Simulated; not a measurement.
Reactions of H₇NOSSi₂, SMILES `N[SiH2][SiH](O)S`.

Program: an electronic-structure code. Geometries: PBE0-D4/def2-TZVP. ΔE: electronic, gas phase. CBS: MP2 limit from def2 TZ/QZ plus the TZ coupled-cluster correction, frozen cores. This one scheme is used for every species. Functionals use def2-TZVPP. For Ge outer-core shells are correlated without core-valence functions, which leaves a few kJ/mol of doubt a bond. Scalar relativity is left out up to krypton. One conformer a species, not always the lowest.

```tsv
reaction	CCSD(T)/CBS(def2) (eV)
`N[SiH2][SiH](O)S` + `[SH][GeH3]` → `N[SiH2][S][GeH3]` + `O[SiH2]S`	-0.88
`N[SiH2][SiH](O)S` + `[SiH3][SiH3]` → `O[SiH](S)[SiH2][SiH3]` + `N[SiH3]`	?
`N[SiH2][SiH](O)S` + `CCCF` → `N[SiH2]CCF` + `C[SiH](O)S`	-0.58
`N[SiH2][SiH](O)S` + H₂O → `O[SiH2][SiH](O)S` + NH₃	-0.42
```

(1) Fill in the missing values. (Best estimate.)

Largest T1 diagnostic: 0.013, for `O[SiH](S)[SiH2][SiH3]`.

Answers

(1) The program gave: `N[SiH2][SiH](O)S` + `[SiH3][SiH3]` → `O[SiH](S)[SiH2][SiH3]` + `N[SiH3]`: -0.08 eV.

Wall times of runs on species here: PBE0-D4/def2-TZVP vibrational analysis (10 runs), 0.8 s to 6.4 min each. They ran on 2 to 4 threads of various AMD EPYC, Arm Neoverse and Intel Xeon processors (where recorded). Some shared hosts; development build.
